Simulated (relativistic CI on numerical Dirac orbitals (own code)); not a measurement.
## The 74-electron sequence from W I to Pa XVIII

Calculated at this level of theory: Dirac-Coulomb-Breit CI, separate exchange-only KLI orbitals for each configuration, model QED, unscaled Slater integrals (own radial code, finite nucleus).

CI space (outside the closed core [Kr] 4d10 4f14 5p6): 5s²5d⁶, 5s²5d⁵6s, 5s²5d⁵5f, 5s5d⁷, 5d⁸, 5s²5d⁴6s², 5s²5d³5f6s². Double excitations out of closed p, d and f shells are left out; levels of such configurations are missing from the list, as are those of other unlisted configurations, and high levels can miss mixing partners.

Energies above each ion's lowest level, in eV. Levels are followed by their leading LS label, which can pass from one level to another where the coupling changes.

| Ion | 5s²5d⁶ ⁵D4 | 5s²5d⁶ ⁵D3 | 5s²5d⁶ ⁵D1 | 5s²5d⁶ ³H6 | 5s²5d⁶ ³F2 |
| --- | --- | --- | --- | --- | --- |
| W I |  |  |  |  |  |
| Re II | 2.3405 | 4.6586 | 4.4542 | 4.8037 | 4.2561 |
| Os III | 0.063202 | 0.48388 | 0.72966 | 2.4221 | 2.5875 |
| Ir IV | 0 | 0.62953 | 0.96937 | 2.6175 | 2.9992 |
| Pt V | 0 | 0.84408 | 1.2531 | 2.9214 | 3.4289 |
| Au VI | 0 | 1.0829 | 1.5532 | 3.248 | 3.8546 |
| Hg VII | 0 | 1.3516 | 1.8782 | 3.5971 | 4.2996 |
| Tl VIII | 0 | 1.6534 | 2.2323 | 3.972 | 4.7908 |
| Pb IX | 0 | 1.9906 | 2.6186 | 4.3759 | 5.3646 |
| Bi X | 0 | 2.3651 | 3.0394 | 4.812 | 5.478 |
| At XII | 0 | 3.2322 | 3.9925 | 5.7904 | 6.5867 |
| Rn XIII | 0 | 3.7274 | 4.5279 | 6.3369 | 7.1835 |
| Fr XIV | ? | ? | ? | ? | ? |
| Ra XV | 0 | 4.8471 | 5.7238 | 7.5532 | 8.4888 |
| Ac XVI | 0 | 5.4738 | 6.3869 | 8.2262 | 9.203 |
| Th XVII | 0 | 6.147 | 7.0954 | 8.9444 | 9.9614 |
| Pa XVIII | 0 | 6.8676 | 7.8505 | 9.7094 | 10.765 |

(1) Fill in the row of Fr XIV.

In the calculation the lowest level changes from 5s²5d⁵6s ⁷S3 to 5s²5d⁶ ⁵D4 at Ir IV.

Between Z = 88 and 91 the energy of 5s²5d⁶ ⁵D3 follows a local power law Z^10.4. For orientation: electrostatic splittings inside a shell grow about linearly with the screened charge, excitations that change n as its square, and fine structure as its fourth power; written in Z itself the exponents are larger, since the screened charge grows faster in proportion.

For W I NIST ASD gives another ground level, 5d4 6s2 5D0.

For Os III NIST ASD gives another ground level, 5d6 5D4.

The members near neutrality are the least accurate: they can be off by several eV, miss lower levels of configurations outside the list, or start from a wrong lowest level.

## Answers

(1) 5s²5d⁶ ⁵D4 0, 5s²5d⁶ ⁵D3 4.2653, 5s²5d⁶ ⁵D1 5.1046, 5s²5d⁶ ³H6 6.9239, 5s²5d⁶ ³F2 7.8164 (eV).

Cost: 17 timed runs behind this took 1.1 to 1.4 s of wall time each (median 1.2 s), on one thread of Arm Neoverse N1. The hosts were shared, so the times are rough.
